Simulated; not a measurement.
Question: The mean radii <r> (bohr) of the occupied orbitals of an atom or ion are listed with their occupations. Method: Dirac Kohn-Sham, exchange-only PBE, spin-unpolarised, spherical densities, finite nucleus; Fermi nuclear charge, rms radius of each element as measured or else 0.836 A^(1/3) + 0.57 fm; computed with a radial shooting solver on a logarithmic mesh with Libxc functionals.

orbital  occ.      <r>
1s1/2       2  0.01323
2s1/2       2  0.05468
2p1/2       2  0.04411
2p3/2       4  0.05460
3s1/2       2   0.1423
3p1/2       2   0.1334
3p3/2       4   0.1522
3d3/2       4   0.1310
3d5/2       6   0.1365
4s1/2       2   0.3065
4p1/2       2   0.3038
4p3/2       4   0.3390
4d3/2       4   0.3329
4d5/2       6   0.3430
4f5/2       6   0.3248
4f7/2       8   0.3295
5s1/2       2   0.5878

Name the element and its charge. Open shells, if any, fill j = l - 1/2 first.

Answer: Z = 94, plutonium, charge +32: Pu32+ in [Kr] 4d10 4f14 5s2. The 1s radius gives Z: for a bare nucleus <r> = (2 gamma + 1)/(2Z) with gamma = sqrt(1 - (Z/c)^2), 0.01306 bohr for Z = 94, and screening makes it slightly larger (0.01323 here). The occupations add up to 62, and the charge is Z minus that.

Timing: the run behind this took 0.15 s on one thread (processor not recorded).
